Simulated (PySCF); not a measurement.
## Calculated NMR parameters of CCc1ccccc1N

| Quantity | Value |
| --- | --- |
| Formula | C8H11N |
| SMILES | CCc1ccccc1N |
| Point group of the computed structure | C1 |
| Degrees of unsaturation | 4 |
| Carbon signals | 8 |
| Proton signals | 7 |

Structure with atom numbers: `[CH3:1][CH2:2][c:3]1[cH:4][cH:5][cH:6][cH:7][c:8]1[NH2:9]` (H(Xn): hydrogen on atom n).

Computational details: σ from GIAO-PBE0/pcSseg-1, geometry: GFN2-xTB, in PySCF 2.14 (one computed conformer, in vacuum, averaged over atoms made equivalent by symmetry, fast rotation or ring inversion, non-relativistic Hamiltonian).

Shifts are taken against calculated references (same method and geometry level): $^{1}$H (σref 31.72) and $^{13}$C (σref 186.93) against TMS; $^{15}$N (σref 267.73) against NH3.

```tsv
carbon	δC, type	δH (multiplicity)	HMBC from (2–3 bonds)	span of the C tensor (ppm)
C1	17.7, CH3	1.10 (t)	H(C2)	31
C2	29.5, CH2	2.57 (q)	H(C4), H(C1)	27
C3	131.0, C	–	H(C4), H(C5), H(C7), H(C2), H(C1)	191
C4	135.6, CH	7.30 (d)	H(C6), H(C5), H(C2)	213
C5	122.9, CH	6.91 (m)	H(C6), H(C4), H(C7)	216
C6	133.0, CH	7.32 (m)	H(C4), H(C5), H(C7)	230
C7	118.3, CH	6.73 (d)	H(C6), H(C5)	181
C8	149.0, C	–	H(C6), H(C4), H(C7), H(C2)	203
```

Other nuclei:
```csv
atoms,nucleus,environment,δ (ppm),σ (ppm)
H(N9),$^{1}$H,hydrogen on an aniline-type nitrogen,3.42,28.29
N9,$^{15}$N,aniline-type nitrogen,73.0,194.7
```

Carbon types of the structure: 2 × C, 4 × CH, 1 × CH2, 1 × CH3, leaving 2 H on heteroatoms. δC 149.0: aromatic carbon bearing nitrogen; the electronegative substituent deshields the carbon that carries it. δC 135.6, 133.0, 122.9, 118.3: aromatic CH. δC 131.0: substituted aromatic carbon. δC 17.7: methyl carbon; aliphatic region, no heteroatom directly attached. δH 2.57: hydrogen on an sp3 CH2 on an aromatic ring; benzylic-type position, deshielded by the ring.

OH/NH shifts are gas-phase values; hydrogen bonding in solution moves them, usually downfield. Shifts are as computed. Against solution values, carbons near 30 ppm lie about +3 ppm off and those near 130 ppm about +5 ppm. Of 1211 compounds with measured shifts, 218 miss one by over three times the rms of a fit or turn the order of signals round; such compounds aren't used in these exercises. Experimental scales use liquid or dissolved standards, which lie at an offset from isolated NH3 (liquid NH3: subtract about 20 ppm). Multiplicities follow the n + 1 count of equivalent neighbours, as no J values were calculated; m marks all less simple cases, F and P coupling included.

Timing: the PBE0/pcSseg-1 NMR shielding run behind this (20 atoms in its input) needed 42 s of wall time on one thread (processor not recorded).
